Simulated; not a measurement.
Ionisation ladder of platinum, from Pt22+ to Pt43+. Each ion is in the ground configuration listed by NIST, and IE = E(next ion) - E(this ion). Method: scalar-relativistic Kohn-Sham, BLYP, spin-polarised, spherical densities, finite nucleus; open shells are filled with parallel spins first (spin-orbit coupling, left out, can overturn this in heavy ions); Fermi nuclear charge, rms radius 5.427 fm; computed with a radial shooting solver on a logarithmic mesh with Libxc functionals.

Pt22+: configuration [Kr] 4d10 4f10; E (hartree) -18211.1368; IE, Delta-SCF (eV) 653.31; <r> HOMO (bohr) 0.452; IE, NIST (eV) 660; kind theory; error (eV) -6.7
Pt23+: configuration [Kr] 4d10 4f9; E (hartree) -18187.1279; IE, Delta-SCF (eV) 699.84; <r> HOMO (bohr) 0.445; IE, NIST (eV) 710; kind theory; error (eV) -10.2
Pt24+: configuration [Kr] 4d10 4f8; E (hartree) -18161.4095; IE, Delta-SCF (eV) 747.43; <r> HOMO (bohr) 0.438; IE, NIST (eV) 760; kind theory; error (eV) -12.6
Pt25+: configuration [Kr] 4d10 4f7; E (hartree) -18133.9418; IE, Delta-SCF (eV) 808.28; <r> HOMO (bohr) 0.429; IE, NIST (eV) 820; kind theory; error (eV) -11.7
Pt26+: configuration [Kr] 4d10 4f6; E (hartree) -18104.2382; IE, Delta-SCF (eV) 858.89; <r> HOMO (bohr) 0.423; IE, NIST (eV) 870; kind theory; error (eV) -11.1
Pt27+: configuration [Kr] 4d10 4f5; E (hartree) -18072.6745; IE, Delta-SCF (eV) 910.56; <r> HOMO (bohr) 0.417; IE, NIST (eV) 930; kind theory; error (eV) -19.4
Pt28+: configuration [Kr] 4d10 4f4; E (hartree) -18039.2122; IE, Delta-SCF (eV) 963.25; <r> HOMO (bohr) 0.411; IE, NIST (eV) 980; kind theory; error (eV) -16.8
Pt29+: configuration [Kr] 4d10 4f3; E (hartree) -18003.8134; IE, Delta-SCF (eV) 1016.9; <r> HOMO (bohr) 0.406; IE, NIST (eV) 1040; kind theory; error (eV) -23.1
Pt30+: configuration [Kr] 4d10 4f2; E (hartree) -17966.4415; IE, Delta-SCF (eV) 1071.6; <r> HOMO (bohr) 0.400; IE, NIST (eV) 1090; kind theory; error (eV) -18.4
Pt31+: configuration [Kr] 4d10 4f1; E (hartree) -17927.0605; IE, Delta-SCF (eV) 1127.2; <r> HOMO (bohr) 0.395; IE, NIST (eV) 1140; kind theory; error (eV) -12.8
Pt32+: configuration [Kr] 4d10; E (hartree) -17885.6357; IE, Delta-SCF (eV) 1411.5; <r> HOMO (bohr) 0.411; IE, NIST (eV) 1402; kind theory; error (eV) +9.5
Pt33+: configuration [Kr] 4d9; E (hartree) -17833.7624; IE, Delta-SCF (eV) 1465.4; <r> HOMO (bohr) 0.408; IE, NIST (eV) 1454; kind theory; error (eV) +11.4
Pt34+: configuration [Kr] 4d8; E (hartree) -17779.9115; IE, Delta-SCF (eV) 1519.6; <r> HOMO (bohr) 0.405; IE, NIST (eV) 1509; kind theory; error (eV) +10.6
Pt35+: configuration [Kr] 4d7; E (hartree) -17724.0669; IE, Delta-SCF (eV) 1574.2; <r> HOMO (bohr) 0.402; IE, NIST (eV) 1567; kind theory; error (eV) +7.2
Pt36+: configuration [Kr] 4d6; E (hartree) -17666.2145; IE, Delta-SCF (eV) 1629.2; <r> HOMO (bohr) 0.399; IE, NIST (eV) 1624; kind theory; error (eV) +5.2
Pt37+: configuration [Kr] 4d5; E (hartree) -17606.3415; IE, Delta-SCF (eV) 1699.3; <r> HOMO (bohr) 0.396; IE, NIST (eV) 1680; kind theory; error (eV) +19.3
Pt38+: configuration [Kr] 4d4; E (hartree) -17543.8945; IE, Delta-SCF (eV) 1756.4; <r> HOMO (bohr) 0.393; IE, NIST (eV) 1763; kind theory; error (eV) -6.6
Pt39+: configuration [Kr] 4d3; E (hartree) -17479.3484; IE, Delta-SCF (eV) 1813.9; <r> HOMO (bohr) 0.390; IE, NIST (eV) 1821; kind theory; error (eV) -7.1
Pt40+: configuration [Kr] 4d2; E (hartree) -17412.6884; IE, Delta-SCF (eV) 1871.8; <r> HOMO (bohr) 0.388; IE, NIST (eV) 1883; kind theory; error (eV) -11.2
Pt41+: configuration [Kr] 4d1; E (hartree) -17343.9016; IE, Delta-SCF (eV) 1929.9; <r> HOMO (bohr) 0.385; IE, NIST (eV) 1941; kind theory; error (eV) -11.1
Pt42+: configuration [Kr]; E (hartree) -17272.9785; IE, Delta-SCF (eV) 2209.6; <r> HOMO (bohr) 0.385; IE, NIST (eV) 2171; kind theory; error (eV) +38.6
Pt43+: configuration [Ar] 3d10 4s2 4p5; E (hartree) -17191.7772; IE, Delta-SCF (eV) 2267.0; <r> HOMO (bohr) 0.383; IE, NIST (eV) 2228; kind theory; error (eV) +39.0

Reference values: NIST Atomic Spectra Database (exp. = measured, semi-emp. = semi-empirical, theory = theoretical value adopted there). The ionisation energy per charge of the ion left behind rises most, in proportion, at Pt32+ ([Kr] 4d10), from 35.226 to 42.774 eV. Open shells are spherical and high-spin; term and fine-structure splittings are not resolved. Spin-orbit splitting is averaged out at the scalar-relativistic level.

Run times: 23 timed runs behind this took 0.16 to 0.21 s of wall time each (median 0.19 s), on one thread (processor not recorded).
